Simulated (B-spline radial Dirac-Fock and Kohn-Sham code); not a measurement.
Binding energies of Th³⁶⁺

System: Th³⁶⁺, [Kr] 4d10 4f8; nuclear rms radius 5.7848 fm (A = 232).

Level of theory: relaxed Dirac-Fock hole states (ΔSCF) with Breit and QED corrections and a finite nucleus; a radial atomic solver. Correlation and solid-state effects are left out. Energies are counted from the vacuum level.

All terms are in eV, carry their sign (relaxation lowers the binding energy) and add up to the binding energy; ⟨r⟩ is the mean radius of the orbital in the initial state.

| subshell | −ε (Koopmans) | relaxation | Breit | self-energy | vacuum polarisation | binding energy | ⟨r⟩ (bohr) |
| --- | --- | --- | --- | --- | --- | --- | --- |
| K | 111743.4 | -80.46 | -444.42 | -312.46 | 75.55 | 110981.6 | 0.014 |
| L1 | 21937.9 | -40.21 | -55.11 | -50.36 | 11.68 | 21803.9 | 0.058 |
| L2 | 21160.4 | -45.69 | -90.83 | -3.92 | 1.26 | 21021.2 | 0.048 |
| L3 | 17721.5 | -40.21 | -49.71 | -4.61 | -0.34 | 17626.7 | 0.057 |
| M1 | 6527.0 | -15.95 | -11.34 | -11.94 | 2.74 | 6490.5 | 0.151 |
| M2 | 6176.4 | -17.27 | -18.78 | -1.26 | 0.33 | 6139.4 | 0.143 |
| M3 | 5374.6 | -14.78 | -9.80 | -1.26 | -0.10 | 5348.6 | 0.160 |
| M4 | 4821.0 | -17.79 | -8.53 | 0.71 | -0.11 | 4795.3 | 0.138 |
| M5 | 4657.6 | -16.93 | -5.79 | 0.29 | -0.11 | 4635.1 | 0.144 |
| N1 | 2546.8 | -3.22 | -3.15 | -3.40 | 0.79 | 2537.8 | 0.322 |
| N2 | 2387.8 | -3.38 | -5.07 | -0.35 | 0.10 | 2379.1 | 0.320 |
| N3 | 2161.3 | -2.65 | -2.53 | -0.36 | -0.03 | 2155.8 | 0.349 |
| N4 | 1905.9 | -2.93 | -2.00 | 0.18 | -0.03 | 1901.2 | 0.342 |
| N5 | 1862.0 | -2.68 | -1.27 | 0.07 | -0.03 | 1858.1 | 0.351 |
| N6,7 | 1541.6 | -3.24 | -0.31 | 0.13 | -0.02 | 1538.1 | 0.332 |

For the deepest level, K (1s), the Breit terms make up -0.400 % of the binding energy, QED -0.213 % and orbital relaxation -0.073 %.

Spin-orbit splittings: 2p 3394.5 eV, 3p 790.8 eV, 3d 160.2 eV, 4p 223.3 eV, 4d 43.06 eV.

Going to the tabulated ground configuration of the next ion removes an electron from N6,7 (4f), computed at 1538.1 eV. NIST lists 1530 ± 80 eV as the ionisation energy of this species (theoretical), -8.12 eV from the computed value, within the stated uncertainty.
